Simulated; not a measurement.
Consider the formal exchange of groups at a Ge–Al bond: `[AlH2][GeH3]` + `[SiH3]C=S` → `[SiH3][C](=S)[GeH3]` + `[AlH3]`.

Computed with an electronic-structure code on PBE0-D4/def2-TZVP structures; ΔE is electronic, products minus reactants. CCSD(T)/CBS adds triple-zeta CCSD(T) − MP2 to the extrapolated MP2 energy (def2 sets, frozen cores). This one scheme is used for every species. DFT in def2-TZVPP. For Ge outer-core shells are correlated without core-valence functions, which leaves a few kJ/mol of doubt a bond. Scalar relativity is left out up to krypton.

| level | ΔE (kJ/mol) |
| --- | --- |
| PBE0-D4 | 48.9 |
| CCSD/CBS(def2) | 43.0 |

Problem. What does CCSD(T)/CBS give? (An estimate is asked.)

Solution. The program gave: +39.7 kJ/mol. The listed levels differ from it by 9.2, 3.3 kJ/mol.

Largest T1 diagnostic among the species: 0.015.

The D4 term adds −9.3 kJ/mol with B3LYP and −5.0 kJ/mol with PBE0; it sums over pairs of atoms, weighted by their polarisabilities, and B3LYP, whose exchange is more repulsive, gets the larger term. In def2-TZVPP, CCSD(T) changes the Hartree–Fock value by −8.3 kJ/mol (the triples alone add −3.2 kJ/mol) and MP2 changes it by −17.4 kJ/mol.

B3LYP here is the variant with VWN-RPA as its local correlation; programs differ in this.

CCSD(T)/CBS has its own doubt, a few kJ/mol and more with outer-core shells, so smaller differences from it don't rank the levels.

Wall times of runs on species here (4 to 10 atoms): PBE0-D4/def2-TZVPP single point (4 runs), 0.35 to 4 s each on 2 to 4 threads; PBE0-D4/def2-TZVP vibrational analysis (3 runs), 6 to 59 s each on 2 threads. The processor was Arm Neoverse V1 (where recorded). Some hosts were shared with other jobs. The program was a development build.
